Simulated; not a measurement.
**Question.** Name a neutral molecule of C, Ge, O and H with HOMO energy (PBE/def2-TZVPP) between -6.00 and -5.70 eV and LUMO energy (B3LYP/def2-TZVPP) between -0.20 and 0.10 eV (PBE0-D4/def2-TZVP geometry).

**Answer.** `OC#[C][GeH3]` (-5.93 eV, -0.11 eV); `[CH2]1O[CH2][GeH2]1` (-5.76 eV, -0.20 eV); `C#C[CH](O)[GeH3]` (-5.97 eV, -0.19 eV). Other molecules can fit too; these were computed, each in one conformer that needn't be the lowest.

B3LYP here is the variant with VWN-RPA as its local correlation; programs differ in this.

Wall-clock time of a run on species here: PBE0-D4/def2-TZVP vibrational analysis, 2.1 min. It ran on 2 threads of Arm Neoverse V2. Shared host; development build.
